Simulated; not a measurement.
Species: difluoro(methoxy)borane, CH$_{3}$BF$_{2}$O, charge 0, multiplicity 1. 
Coordinates optimised at B3LYP-D3(BJ)/def2-TZVP:
```xyz
8

B      0.5203     0.0419    -0.1057
F      0.6107    -1.2756    -0.2944
F      1.6246     0.7613    -0.2492
O     -0.6252     0.6558     0.2181
C     -1.8617    -0.0378     0.3927
H     -2.2224     0.1546     1.4024
H     -2.5803     0.3556    -0.3254
H     -1.7443    -1.1109     0.2434
```
Charge 0, spin multiplicity 1.

Basis-set convergence of Hartree-Fock and CCSD correlation energies (hartree) with the program. Cores are frozen in the correlated levels unless marked. No spin-orbit coupling. No relativistic terms.

```tsv
basis	functions	E(HF)	E(corr, CCSD)
cc-pVDZ	-	-338.22848	-0.80030
cc-pVTZ	192	-338.35078	-1.01626
cc-pVQZ	365	-338.37732	-1.09170
```

Extrapolating the two largest sets (X = 3 and 4) as X^-3: E(corr) = (64·(-1.09170) - 27·(-1.01626))/37 = -1.1468 Eh, an estimate of the basis-set limit. The largest set recovers 95.2 % of it, the smallest 69.8 %.
